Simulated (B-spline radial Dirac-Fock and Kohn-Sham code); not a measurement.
Rf⁹⁺: L3-M45M45 lines in intermediate coupling

System: Rf⁹⁺, configuration 1s2 2s2 2p6 3s2 3p6 3d10 4s2 4p6 4d10 4f14 5s2 5p6 5d10 5f9 6s2 6p6 (tabulated as the ground configuration, which this calculation does not bear out).

The run's input, task.json:

```json
{"items": [{
  "Z": 104,
  "q": 9,
  "cfg": [[1, 0, 2], [2, 0, 2], [2, 1, 6], [3, 0, 2], [3, 1, 6], [3, 2, 10], [4, 0, 2], [4, 1, 6], [4, 2, 10], [4, 3, 14], [5, 0, 2], [5, 1, 6], [5, 2, 10], [5, 3, 9], [6, 0, 2], [6, 1, 6]],
  "A": 267,
  "rrms": 5.9532,
  "do": ["binding", "quiet", "double"]
}]}
```

Launch: `python xray_run.py task.json out`

The computed values come from an atomic code on a B-spline grid: ΔSCF Dirac-Fock with Breit, self-energy and vacuum polarisation, finite nucleus, configuration average. The two-hole levels come from diagonalising the Coulomb interaction among the jj configurations; intensities are independent-particle Coulomb rates. Kinetic energies are from the vacuum level. Correlation energy is missing from these numbers. Open outer shells are spectators and are not coupled to the holes.

| kinetic energy (eV) | J | leading jj holes (weight) | leading LS term (weight) |
| --- | --- | --- | --- |
| 11880.2 | 0 | M4M4 (1.00) | ³P0 (0.56) |
| 11915.4 | 2 | M4M4 (1.00) | ³F2 (0.65) |
| 12216.3 | 4 | M4M5 (1.00) | ¹G4 (0.83) |
| 12217.3 | 1 | M4M5 (1.00) | ³P1 (1.00) |
| 12224.1 | 2 | M4M5 (1.00) | ³P2 (0.51) |
| 12238.6 | 3 | M4M5 (1.00) | ³F3 (1.00) |
| 12505.9 | 0 | M5M5 (1.00) | ¹S0 (0.56) |
| 12536.4 | 2 | M5M5 (1.00) | ¹D2 (0.48) |
| 12548.9 | 4 | M5M5 (1.00) | ³F4 (0.83) |

The intensity is shared as follows: 12216.3 eV 47.2 %, 12548.9 eV 26.0 %, 12238.6 eV 8.1 %, 12536.4 eV 7.6 %, 12224.1 eV 6.1 %, 11915.4 eV 2.7 %, 12505.9 eV 1.4 %, 11880.2 eV 0.5 %, 12217.3 eV 0.4 %.

The strongest line, by its leading LS label ¹G4, lies at 12216.3 eV. The mean weight of the leading component is 1.00 in jj and 0.71 in LS coupling, so jj labels describe these levels better.
